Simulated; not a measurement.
Results of a calculation; reference values are marked as such.
All-electron atom: Lu in [Xe] 4f14 5d1 6s1 6p1 (not the ground configuration).

Code: a radial shooting solver on a logarithmic mesh with Libxc functionals. Model: Dirac Kohn-Sham, PBEsol, spin-unpolarised, spherical densities, point nucleus; open shells are shared between the two j in proportion to 2j + 1.

Energy parts (hartree):
part                       energy
total                 -14576.4871
kinetic                16250.8880
electron-nucleus      -36254.2104
Hartree                 5724.3989
exchange-correlation    -297.5637

Orbitals (lengths in bohr, moments of r in powers of bohr):
orbital	occ.	eigenvalue (hartree)	<r^4>
1s1/2	2	-2320.421	7.075e-07
2s1/2	2	-394.7967	0.0001077
2p1/2	2	-376.8222	0.00006537
2p3/2	4	-335.7747	0.00009208
3s1/2	2	-89.49773	0.004029
3p1/2	2	-81.55041	0.003584
3p3/2	4	-72.79634	0.004623
3d3/2	4	-59.30883	0.003190
3d5/2	6	-57.39715	0.003448
4s1/2	2	-17.84756	0.09716
4p1/2	2	-14.61369	0.1078
4p3/2	4	-12.61884	0.1399
4d3/2	4	-7.30373	0.1890
4d5/2	6	-6.93959	0.2058
4f5/2	6	-0.43807	1.420
4f7/2	8	-0.38208	1.632
5s1/2	2	-2.29375	3.586
5p1/2	2	-1.39963	6.110
5p3/2	4	-1.14556	8.620
5d3/2	0.4	-0.11312	176.7
5d5/2	0.6	-0.10004	220.0
6s1/2	1	-0.20258	332.8
6p1/2	0.333333	-0.08264	1167
6p3/2	0.666667	-0.06883	1617

The highest occupied level is 6p3/2 at -1.873 eV. The density falls to 0.001 e/bohr^3 at r = 5.26 bohr. Summed over all electrons, <r^2> = 86.10 bohr^2, which gives a Langevin (diamagnetic) susceptibility term of -68.2 x 10^-6 cm^3/mol.

Run on one thread of a shared host, so times are rough (Arm Neoverse V2): 0.24 s of CPU time, 0.24 s wall, 17 iterations on 2728 mesh points.
